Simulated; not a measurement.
Reactions of CH4F2O2Ti, SMILES `C[O][Ti]([OH])([F])[F]`.

Gas-phase electronic energies from the program, PBE0-D4/def2-TZVP geometries. CCSD(T)/CBS is the MP2 limit (def2-TZVPP, def2-QZVPP) plus CCSD(T) − MP2 in def2-TZVPP, frozen cores. This one scheme is used for every species. Elements past krypton have def2 core potentials. For Ga, In, Ti outer-core shells are correlated without core-valence functions, which leaves a few kJ/mol of doubt a bond. Scalar relativity is left out up to krypton. Each species was taken in one conformer, which may not be the lowest.

(1) Order these by ΔE at CCSD(T)/CBS, lowest first. (Estimate.)
A. `C[O][Ti]([OH])([F])[F]` + `[F][Al]([F])[SH]` → `[OH][Ti]([F])([F])[SH]` + `C[O][Al]([F])[F]`
B. `C[O][Ti]([OH])([F])[F]` + `O=C/C=C\O` → `[OH][Ti-]1([F])([F])[O]C=CC=[O+]1` + CH₃OH
C. `C[O][Ti]([OH])([F])[F]` + `[SiH3][O][AlH][SiH3]` → `[CH3][Al]([SiH3])[O][SiH3]` + `[OH][Ti]([OH])([F])[F]`
D. `C[O][Ti]([OH])([F])[F]` + `[F][In-]1([Cl])[O]C=CC=[O+]1` → `[OH][Ti-]1([F])([F])[O]C=CC=[O+]1` + `C[O][In]([F])[Cl]`
E. `C[O][Ti]([OH])([F])[F]` + `[SiH3][O][Ga]([Cl])[Cl]` → `C[O][Ti]([OH])([F])[O][SiH3]` + `[F][Ga]([Cl])[Cl]`
F. `C[O][Ti]([OH])([F])[F]` + CH₃OH → `[OH][Ti]([OH])([F])[F]` + `COC`

Largest T1 diagnostic: 0.024, for `[OH][Ti]([F])([F])[SH]`.

## Answers

(1) C (-0.90 eV), B (-0.30 eV), F (+0.02 eV), E (+0.13 eV), A (+0.34 eV), D (+0.98 eV).

Wall-clock times of runs on species here: PBE0-D4/def2-TZVP vibrational analysis (13 runs), 26 s to 2.7 min each. They ran on 2 to 4 threads of AMD EPYC 7R13 or Arm Neoverse V1 (where recorded), plus one NVIDIA H100 GPU for 4 of the runs. Some shared hosts and GPUs; development build.
